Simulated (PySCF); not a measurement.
F2H4SSi2. Atoms are numbered in the order given.

```xyz
9

Si     2.0244     0.0893    -0.0777
S      0.2427     0.1165    -1.3302
Si    -1.2077    -0.2318     0.1675
F     -0.5117    -1.0554     1.3804
F     -1.7361     1.1455     0.8287
H      1.8292     0.9463     1.1171
H      2.3602    -1.2966     0.3272
H      3.0893     0.6436    -0.9478
H     -2.3649    -0.9734    -0.3530
```

Geometry: TPSSh-D3(BJ)/def2-SVP. This is a generated structure with no PubChem entry under its InChIKey; it may be hypothetical. Other conformers were not sampled.

Computed with M06-2X/def2-TZVP (PySCF).

ESP charges are fitted to the potential on shells at 1.4 to 2.0 van der Waals radii. Atomic charges (e):

| atom | Mulliken | ESP fit | IAO | meta-Löwdin | Löwdin |
|---|---|---|---|---|---|
| Si1 | 0.19 | 0.15 | 0.61 | 0.49 | ? |
| S2 | -0.30 | -0.22 | -0.46 | -0.41 | 0.28 |
| Si3 | 0.75 | 0.53 | 1.43 | 1.29 | ? |
| F4 | -0.33 | -0.23 | -0.55 | -0.51 | ? |
| F5 | -0.32 | -0.23 | -0.54 | -0.51 | ? |
| H6 | 0.01 | 0.01 | -0.11 | -0.08 | -0.03 |
| H7 | 0.00 | -0.01 | -0.12 | -0.08 | -0.04 |
| H8 | -0.01 | 0.01 | -0.11 | -0.08 | -0.04 |
| H9 | -0.01 | 0.00 | -0.15 | -0.11 | -0.04 |

Q: What belongs in the gaps? (An estimate is asked for; the answer gives what the named calculation found.)

A: 
- Si1, Löwdin: 0.04
- Si3, Löwdin: -0.17
- F4, Löwdin: -0.01
- F5, Löwdin: -0.01

Computed Mayer and Wiberg (Löwdin basis) orders of the bonds:
```tsv
bond	Mayer	Wiberg
Si1–S2	1.03	1.45
S2–Si3	1.20	1.61
Si3–F4	1.05	1.67
Si3–F5	1.09	1.71
Si1–H6	0.95	0.97
Si1–H7	0.95	0.98
Si1–H8	0.96	0.97
Si3–H9	0.96	0.94
```
